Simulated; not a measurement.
Gd3+, 61 electrons, occupied as [Xe] 4f7.

Calculated with a radial shooting solver on a logarithmic mesh with Libxc functionals: scalar-relativistic Kohn-Sham, HCTH/407, spin-unpolarised, spherical densities, point nucleus.

Energy parts (hartree):
| part | energy |
|---|---|
| total | -11276.4248 |
| kinetic | 12108.1327 |
| electron-nucleus | -27449.4352 |
| Hartree | 4319.7885 |
| exchange-correlation | -254.9108 |

Orbitals (lengths in bohr, moments of r in powers of bohr; r(max) is where P^2 peaks):
1s: occ. 2; eigenvalue (hartree) -1841.771; r(max) 0.01392; <r^2> 0.0006552
2s: occ. 2; eigenvalue (hartree) -305.2082; r(max) 0.07902; <r^2> 0.01028
2p: occ. 6; eigenvalue (hartree) -271.8285; r(max) 0.06394; <r^2> 0.008279
3s: occ. 2; eigenvalue (hartree) -68.44179; r(max) 0.2242; <r^2> 0.06819
3p: occ. 6; eigenvalue (hartree) -58.09519; r(max) 0.2200; <r^2> 0.06833
3d: occ. 10; eigenvalue (hartree) -44.44147; r(max) 0.1798; <r^2> 0.05733
4s: occ. 2; eigenvalue (hartree) -14.54645; r(max) 0.5153; <r^2> 0.3444
4p: occ. 6; eigenvalue (hartree) -11.13188; r(max) 0.5377; <r^2> 0.3886
4d: occ. 10; eigenvalue (hartree) -6.40531; r(max) 0.5580; <r^2> 0.4671
5s: occ. 2; eigenvalue (hartree) -2.76374; r(max) 1.193; <r^2> 1.953
5p: occ. 6; eigenvalue (hartree) -1.92068; r(max) 1.345; <r^2> 2.613
4f: occ. 7; eigenvalue (hartree) -1.27630; r(max) 0.5647; <r^2> 0.9127

The highest occupied level is 4f at -34.730 eV. The density falls to 0.001 e/bohr^3 at r = 3.24 bohr. Summed over all electrons, <r^2> = 34.85 bohr^2, which gives a Langevin (diamagnetic) susceptibility term of -27.6 x 10^-6 cm^3/mol.

Time and hardware: the run behind this took 0.19 s on one thread (processor not recorded).
